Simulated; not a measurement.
Pb3+, 79 electrons, occupied as [Xe] 4f14 5d10 6s1 (the NIST ground configuration).

Method: scalar-relativistic Kohn-Sham, PBEsol, spin-polarised, spherical densities, finite nucleus; open shells are filled with parallel spins first (spin-orbit coupling, left out, can overturn this in heavy ions); Fermi nuclear charge, rms radius 5.5012 fm; computed with a radial shooting solver on a logarithmic mesh with Libxc functionals.

Energy parts (Ry):
total: -41737.1179
kinetic: 47135.2382
electron-nucleus: -104020.7735
Hartree: 15908.3698
exchange-correlation: -759.9524

Orbitals (lengths in bohr, moments of r in powers of bohr; <r^-3> diverges for s and p1/2):
\begin{tabular}{lrrrr}
orbital & occ. & eigenvalue (Ry) & <r^-3> & <1/r> \\ \hline
1s up & 1 & -6473.236 & - & 101.2 \\
1s down & 1 & -6473.233 & - & 101.2 \\
2s up & 1 & -1159.686 & - & 23.78 \\
2s down & 1 & -1159.685 & - & 23.78 \\
2p up & 3 & -995.6244 & 29540 & 20.90 \\
2p down & 3 & -995.6234 & 29540 & 20.90 \\
3s up & 1 & -279.9880 & - & 8.814 \\
3s down & 1 & -279.9866 & - & 8.814 \\
3p up & 3 & -232.9181 & 6852 & 7.978 \\
3p down & 3 & -232.9168 & 6852 & 7.978 \\
3d up & 5 & -184.7599 & 832.5 & 7.488 \\
3d down & 5 & -184.7588 & 832.5 & 7.488 \\
4s up & 1 & -64.99552 & - & 3.797 \\
4s down & 1 & -64.99351 & - & 3.797 \\
4p up & 3 & -49.56022 & 1686 & 3.414 \\
4p down & 3 & -49.55790 & 1686 & 3.414 \\
4d up & 5 & -31.65790 & 181.1 & 3.069 \\
4d down & 5 & -31.65522 & 181.1 & 3.069 \\
4f up & 7 & -11.88782 & 36.72 & 2.675 \\
4f down & 7 & -11.88488 & 36.72 & 2.676 \\
5s up & 1 & -12.69989 & - & 1.598 \\
5s down & 1 & -12.69523 & - & 1.599 \\
5p up & 3 & -8.41881 & 314.0 & 1.367 \\
5p down & 3 & -8.41092 & 314.7 & 1.368 \\
5d up & 5 & -3.64867 & 21.70 & 1.021 \\
5d down & 5 & -3.62025 & 22.04 & 1.028 \\
6s up & 1 & -2.79545 & - & 0.6129 \\
6s down & 0 & -2.71380 & - & 0.6142 \\
6p up & 0 & -1.94760 & 40.06 & 0.4937 \\
6p down & 0 & -1.86796 & 39.35 & 0.4905 \\
6d up & 0 & -1.07999 & 2.467 & 0.3400 \\
\end{tabular}

The highest occupied level is 6s up at -38.034 eV. Spin moment in Bohr magnetons: 1. Summed over all electrons, <r^2> = 39.40 bohr^2, which gives a Langevin (diamagnetic) susceptibility term of -31.2 x 10^-6 cm^3/mol. The electron density at the nucleus is 2.951e+06 e/bohr^3 (large components only). The spin density at the nucleus is 333.9 e/bohr^3 (1s 1.0, 2s 0.3, 3s 0.1, 4s -0.1, 5s -0.3, 6s 332.9).

Timing: the calculation behind this took 0.28 s of wall time on one thread (processor not recorded).
